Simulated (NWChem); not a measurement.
|  | SMILES | formula | geometry optimised at |
|---|---|---|---|
| A | C1N([SiH2]C=1)C | C3H7NSi | PBE0/def2-SVP |
| B | C=C=CC=C | C5H6 | PBE-D3(BJ)/def2-SVP |
| C | [OH][Pb][OH] | PbH2O2, singlet | PBE0/def2-SVP |
| D | C/C=C(\C)Cl | C4H7Cl | B3LYP/6-31G* (spherical d) |

Problem. Rank by dipole moment, lowest first, as NWChem gives it at Hartree-Fock/def2-SVP; def2 core potentials past Kr. Flexible species stand in one conformer each, which need not be the lowest.

Solution. B (0.20 D), A (1.01 D), D (2.25 D), C (4.18 D)
